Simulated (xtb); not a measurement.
C2HF3O2, charge +2, singlet, at the geometry of the source list (a state made from the parent by changing its charge); GFN2-xTB in xtb.

Input for xtb:
```
$ xtb mol.xyz --gfn 2 --chrg 2 --uhf 0 --json

# file mol.xyz
8

O      1.24100000    -0.78730000     0.34200000
C      0.60540000     0.29700000    -0.04900000
O      1.08720000     1.34450000    -0.34540000
C     -0.93040000     0.01890000    -0.07510000
F     -1.37440000    -0.33420000     1.13520000
F     -1.61140000     1.09280000    -0.46180000
F     -1.22270000    -0.97700000    -0.91730000
H      2.20530000    -0.65460000     0.37150000
```

What the program printed (banner, timings and long lists left out):

```
   ID    Z sym.   atoms
    1    8 O      1, 3
    2    6 C      2, 4
    3    9 F      5-7
    4    1 H      8

           -------------------------------------------------
          |                Calculation Setup                |
           -------------------------------------------------

           -------------------------------------------------
          |                 G F N 2 - x T B                 |
           -------------------------------------------------

          ...................................................
          :                      SETUP                      :
          :.................................................:
          :  # basis functions                  29          :
          :  # atomic orbitals                  29          :
          :  # shells                           15          :
          :  # electrons                        40          :
          :  max. iterations                   250          :
          :  Hamiltonian                  GFN2-xTB          :
          :  restarted?                      false          :
          :  GBSA solvation                  false          :
          :  PC potential                    false          :
          :  electronic temp.          300.0000000     K    :
          :  accuracy                    1.0000000          :
          :  -> integral cutoff          0.2500000E+02      :
          :  -> integral neglect         0.1000000E-07      :
          :  -> SCF convergence          0.1000000E-05 Eh   :
          :  -> wf. convergence          0.1000000E-03 e    :
          :  Broyden damping             0.4000000          :
          :  net charge                          2          :
          :  unpaired electrons                  0          :
          ...................................................

 iter      E             dE          RMSdq      gap      omega  full diag
   1    -25.6491897 -0.256492E+02  0.552E+00    0.99       0.0  T
   2    -25.6358107  0.133790E-01  0.405E+00    0.74       1.0  T
   3    -25.7118209 -0.760102E-01  0.251E+00    0.99       1.0  T
   4    -25.7265174 -0.146965E-01  0.602E-01    0.99       1.0  T
   5    -25.7283354 -0.181805E-02  0.161E-01    0.98       1.0  T
   6    -25.7284365 -0.101034E-03  0.738E-02    1.00       1.0  T
   7    -25.7284492 -0.126886E-04  0.382E-02    1.00       1.0  T
   8    -25.7284548 -0.566448E-05  0.148E-02    1.00       2.4  T
   9    -25.7284554 -0.562957E-06  0.613E-03    1.00       5.8  T
  10    -25.7284554 -0.413790E-07  0.274E-03    1.00      12.9  T
  11    -25.7284554 -0.184639E-07  0.105E-03    1.00      33.6  T
  12    -25.7284554 -0.220872E-08  0.462E-04    1.00      76.5  T
  13    -25.7284555 -0.119715E-08  0.256E-04    1.00     137.9  T

   *** convergence criteria satisfied after 13 iterations ***

         :::::::::::::::::::::::::::::::::::::::::::::::::::::
         ::                     SUMMARY                     ::
         :::::::::::::::::::::::::::::::::::::::::::::::::::::
         :: total energy             -25.611191878350 Eh    ::
         :: gradient norm              0.248773934536 Eh/a0 ::
         :: HOMO-LUMO gap              0.998252698954 eV    ::
         ::.................................................::
         :: SCC energy               -25.728454253056 Eh    ::
         :: -> isotropic ES            0.564154847039 Eh    ::
         :: -> anisotropic ES          0.026458467505 Eh    ::
         :: -> anisotropic XC         -0.019889237269 Eh    ::
         :: -> dispersion             -0.003132437653 Eh    ::
         :: repulsion energy           0.117262374707 Eh    ::
         :: add. restraining           0.000000000000 Eh    ::
         :: total charge               2.000000000000 e     ::
         :::::::::::::::::::::::::::::::::::::::::::::::::::::

           -------------------------------------------------
          |                Property Printout                |
[...]
        16        2.0000           -1.0653307             -28.9891
        17        2.0000           -1.0648630             -28.9764
        18        2.0000           -1.0636249             -28.9427
        19        2.0000           -1.0607443             -28.8643
        20        2.0000           -1.0513757             -28.6094 (HOMO)
        21                         -1.0146906             -27.6111 (LUMO)
        22                         -0.8382762             -22.8107
        23                         -0.5583117             -15.1924
        24                         -0.4975950             -13.5402
        25                         -0.4594798             -12.5031
        26                         -0.4216489             -11.4737
        27                         -0.3566759              -9.7056
        28                         -0.2903077              -7.8997
        29                          0.0929685               2.5298
      -------------------------------------------------------------
                  HL-Gap            0.0366851 Eh            0.9983 eV
             Fermi-level           -1.0330332 Eh          -28.1103 eV

     #   Z          covCN         q      C6AA      α(0)
     1   8 O        1.660    -0.077    15.528     5.320
     2   6 C        2.684     0.418    19.960     7.311
     3   8 O        0.856     0.204    12.647     4.768
     4   6 C        3.325     0.531    16.855     6.526
     5   9 F        0.790     0.143     8.236     3.390
     6   9 F        0.790     0.127     8.353     3.414
     7   9 F        0.790     0.143     8.236     3.390
     8   1 H        0.804     0.513     0.323     0.893

 Mol. C6AA /au·bohr⁶  :        630.341488
 Mol. C8AA /au·bohr⁸  :      13619.060213
 Mol. α(0) /au        :         35.011264

Wiberg/Mayer (AO) data.
largest (>0.10) Wiberg bond orders for each atom

 ---------------------------------------------------------------------------
     #   Z sym  total        # sym  WBO       # sym  WBO       # sym  WBO
 ---------------------------------------------------------------------------
     1   8 O    2.451 --     2 C    1.388     8 H    0.699     3 O    0.264
     2   6 C    3.944 --     3 O    1.962     1 O    1.388     4 C    0.566
     3   8 O    2.731 --     2 C    1.962     1 O    0.264     6 F    0.156
                             7 F    0.156     5 F    0.156
     4   6 C    3.906 --     6 F    1.106     5 F    1.098     7 F    1.098
                             2 C    0.566
     5   9 F    1.551 --     4 C    1.098     3 O    0.156     7 F    0.125
                             6 F    0.123
     6   9 F    1.534 --     4 C    1.106     3 O    0.156     5 F    0.123
                             7 F    0.123
     7   9 F    1.551 --     4 C    1.098     3 O    0.156     5 F    0.125
                             6 F    0.123
     8   1 H    0.737 --     1 O    0.699
 ---------------------------------------------------------------------------

Topologies differ in total number of bonds
Writing topology from bond orders to xtbtopo.mol

molecular dipole:
                 x           y           z       tot (Debye)
 q only:        0.834       0.161       0.011
   full:        1.042       0.246      -0.001       2.722
molecular quadrupole (traceless):
                xx          xy          yy          xz          yz          zz
 q only:       12.099      -1.543      -4.818       1.966      -1.048      -7.281
  q+dip:       13.721      -1.115      -6.501       1.931      -0.397      -7.220
   full:       14.056      -1.411      -7.172       2.018      -0.068      -6.884

           -------------------------------------------------
          | TOTAL ENERGY              -25.611191878350 Eh   |
          | GRADIENT NORM               0.248773934536 Eh/α |
          | HOMO-LUMO GAP               0.998252698954 eV   |
           -------------------------------------------------

normal termination of xtb
```
